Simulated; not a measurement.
Input file:

```yaml
crystal:
  periodic: [false, false, false]
  atoms:
    - { symbol: C, position_ang: [-0.231439, -0.897767, 1.026441] }
    - { symbol: Si, position_ang: [-0.010875, 0.520795, -0.081161] }
    - { symbol: Se, position_ang: [1.677546, -0.922874, -0.008113] }
    - { symbol: H, position_ang: [-1.13656, -0.609917, -0.375693] }
    - { symbol: H, position_ang: [-0.298673, 1.909772, -0.561475] }
magnetization:
  spin_polarized: true
basis:
  gaussian: { orbitals: def2-SVP }
hamiltonian:
  xc: pbe
  dispersion: d4
md:
  timestep: 0.5
  n_steps: 200
  ensemble: nve
  temperature: 100.0
  initial_velocities: maxwell_boltzmann
  seed: 3917
```

Run as:

```bash
$ dft run input.yaml --threads 2 --pin off --max-ram 3072MiB --backend cpu --events-out ev --progress --plain --runs-dir out
```

Hardware: 2 threads of AMD EPYC (Zen 3), with other jobs on the host.

**Question.** Roughly how long does this run take, and how much memory?

**Answer.** 16 min, with a peak of 0.17 GiB, for 201 ionic steps.
